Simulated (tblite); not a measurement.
Species: C₈H₄N₂S.
Numbering: `[N:1]#[C:2][c:3]1[cH:4][cH:5][cH:6][c:7]2[s:8][cH:9][n:10][c:11]12` (hydrogens: H12 on C4; H13 on C5; H14 on C6; H15 on C9)

The geometry is computed with GFN2-xTB (gas phase).

Q: List the bond lengths and angles at this level.

A: 
```
   bond  length (Å)     order
  N1≡C2       1.146    triple
  C2–C3       1.413    single
  C3–C4       1.390  aromatic
  C4–C5       1.390  aromatic
  C5–C6       1.383  aromatic
  C6–C7       1.386  aromatic
  C7–S8       1.738  aromatic
  S8–C9       1.749  aromatic
 C9–N10       1.273  aromatic
N10–C11       1.361  aromatic
 C3–C11       1.403  aromatic
 C7–C11       1.414  aromatic
 C4–H12       1.080    single
 C5–H13       1.079    single
 C6–H14       1.078    single
 C9–H15       1.072    single
```

Orders are formal, as drawn. A selection of angles:
```
     angle  degrees
  N1–C2–C3    178.5
  C2–C3–C4    120.7
 C2–C3–C11    120.5
 C4–C3–C11    118.8
  C3–C4–C5    121.0
  C4–C5–C6    121.2
  C5–C6–C7    118.3
  C6–C7–S8    129.1
 C6–C7–C11    121.6
 S8–C7–C11    109.3
  C7–S8–C9     87.9
 S8–C9–N10    116.7
C9–N10–C11    111.6
C3–C11–N10    126.3
 C3–C11–C7    119.1
C7–C11–N10    114.6
```

The C–N distances run from 1.146 Å (N1≡C2, drawn triple) to 1.361 Å (N10–C11, aromatic), a spread of 0.215 Å. The 11 heavy atoms lie in one plane (0.001 Å rms). The C–C distances run from 1.383 Å (C5–C6, aromatic) to 1.414 Å (C7–C11, aromatic), a spread of 0.031 Å. The 6-membered ring C3–C4–C5–C6–C7–C11 has internal angles of 118.3° to 121.6° (sum 720°, against 720° for a flat polygon); it is planar, 0.00 Å rms from its mean plane, widest ring torsion 0°. The 5-membered ring C7–S8–C9–N10–C11 has internal angles of 87.9° to 116.7°; it is planar, 0.00 Å rms from its mean plane, widest ring torsion 0°.

Point group: Cs (every atom within 0.08 Å of its image). Its GFN2-xTB frequencies are all real (lowest 96 cm⁻¹).

Hardware: an Intel Xeon Platinum 8488C with one thread (shared host). Cost: 0.25 s. That covers the optimisation of the geometry.
